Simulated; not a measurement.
Reactions of BGeH7Si (`B[SiH2][GeH3]`).

Calculated with an electronic-structure code (gas phase, PBE0-D4/def2-TZVP geometries, no zero-point term in ΔE). CCSD(T)/CBS adds triple-zeta CCSD(T) − MP2 to the extrapolated MP2 energy (def2 sets, frozen cores). This one scheme is used for every species. For Ge outer-core shells are correlated without core-valence functions, which leaves a few kJ/mol of doubt a bond. Scalar relativity is left out up to krypton. One conformer a species, not always the lowest. Close contacts that the SMILES don't draw, and that count in the energies: Cl···B 2.28 Å in `B[SiH2][SiH2]Cl`; Cl···B 2.10 Å in `B[SiH2][SiH2][SiH2]Cl`.

Question: Order these by ΔE at CCSD(T)/CBS, lowest first. (Best estimate.)
A. `B[SiH2][GeH3]` + `[NH2][AlH][CH2][SiH3]` → `[BH2][AlH][CH2][SiH3]` + `N[SiH2][GeH3]`
B. `B[SiH2][GeH3]` + `[SiH3]N[SiH2][SiH2]Cl` → `B[SiH2][SiH2][SiH2]Cl` + `[SiH3][NH][GeH3]`
C. `B[SiH2][GeH3]` + `BO` → `BOB` + `[SiH3][GeH3]`
D. `B[SiH2][GeH3]` + `F[SiH2]C#C[SiH2]Cl` → `F[SiH2]C#[C][GeH3]` + `B[SiH2][SiH2]Cl`
E. `B[SiH2][GeH3]` + `[SiH3][GeH2][SiH3]` → `[SiH3][GeH2][SiH2][SiH2][GeH3]` + BH₃
F. `B[SiH2][GeH3]` + `CN([SiH3])CF` → `C[N]([SiH3])[GeH3]` + `B[SiH2]CF`
G. `B[SiH2][GeH3]` + `BS[SiH2][SiH2][SiH3]` → `[SiH3][SiH2][SiH2][SiH2][GeH3]` + `BSB`
H. `B[SiH2][GeH3]` + `CN([SiH3])[SiH2]O` → `BN(C)[SiH3]` + `O[SiH2][SiH2][GeH3]`

Answer: C (-122.4 kJ/mol), H (-86.3 kJ/mol), G (-46.3 kJ/mol), E (-26.7 kJ/mol), F (+19.7 kJ/mol), B (+35.1 kJ/mol), D (+44.5 kJ/mol), A (+81.7 kJ/mol).

Largest T1 diagnostic: 0.015, for `BS[SiH2][SiH2][SiH3]`.

Wall-clock times of runs on species here (4 to 17 atoms): PBE0-D4/def2-TZVP relaxation (25 runs), 2 s to 3 min each on 2 to 4 threads, plus one NVIDIA H100 GPU for 3 of the runs; PBE0-D4/def2-TZVP vibrational analysis (20 runs), 3.5 s to 9.5 min each on 2 to 4 threads. They ran on various AMD EPYC, Arm Neoverse and Intel Xeon processors (where recorded). Some hosts and some GPUs were shared, and the program was a development build.
